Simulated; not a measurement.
Reactions of `C=C[SiH](F)[SiH2]F`.

Computed with an electronic-structure code on PBE0-D4/def2-TZVP structures; ΔE is electronic, products minus reactants. CCSD(T)/CBS adds triple-zeta CCSD(T) − MP2 to the extrapolated MP2 energy (def2 sets, frozen cores). This one scheme is used for every species. Each species was taken in one conformer, which may not be the lowest.

```tsv
reaction	CCSD(T)/CBS(def2) (eV)
`C=C[SiH](F)[SiH2]F` + H₂ → `C=C[SiH2][SiH2]F` + H–F	?
`C=C[SiH](F)[SiH2]F` + H₂O → `O[SiH](F)[SiH2]F` + `C=C`	?
`C=C[SiH](F)[SiH2]F` + CH₃NH₂ → `C=CNC` + `F[SiH2][SiH2]F`	?
`C=C[SiH](F)[SiH2]F` + `N[SiH2]F` → `C=C[SiH](F)N[SiH2]F` + `F[SiH3]`	-1.03
`C=C[SiH](F)[SiH2]F` + BH₃ → `B[SiH](F)C=C` + `F[SiH3]`	0.02
`C=C[SiH](F)[SiH2]F` → `C=C[Si](F)(F)[SiH3]`	-0.38
`C=C[SiH](F)[SiH2]F` + `BO` → `BO[SiH](F)C=C` + `F[SiH3]`	-1.32
`C=C[SiH](F)[SiH2]F` + NH₃ → `N[SiH](F)[SiH2]F` + `C=C`	-0.66
`C=C[SiH](F)[SiH2]F` → `C=C[SiH2][SiH](F)F`	-0.24
`C=C[SiH](F)[SiH2]F` → `C=C[SiH](F)F` + `[SiH2]`	1.95
```

(1) Fill in the missing values. (Best estimate.)

Largest T1 diagnostic: 0.014, for `[SiH2]`.

Results:

(1) Computed: `C=C[SiH](F)[SiH2]F` + H₂ → `C=C[SiH2][SiH2]F` + H–F: +1.08 eV; `C=C[SiH](F)[SiH2]F` + H₂O → `O[SiH](F)[SiH2]F` + `C=C`: -1.02 eV; `C=C[SiH](F)[SiH2]F` + CH₃NH₂ → `C=CNC` + `F[SiH2][SiH2]F`: +0.43 eV.

Wall times of runs on species here (2 to 14 atoms): PBE0-D4/def2-TZVP vibrational analysis (15 runs), 0.15 s to 3.5 min each on 2 to 4 threads; PBE0-D4/def2-TZVP relaxation (23 runs), 0.15 s to 3.1 min each on 2 to 4 threads, plus one NVIDIA H100 GPU for 4 of the runs. They ran on various AMD EPYC and Arm Neoverse processors (where recorded). Some hosts and some GPUs were shared, and the program was a development build.
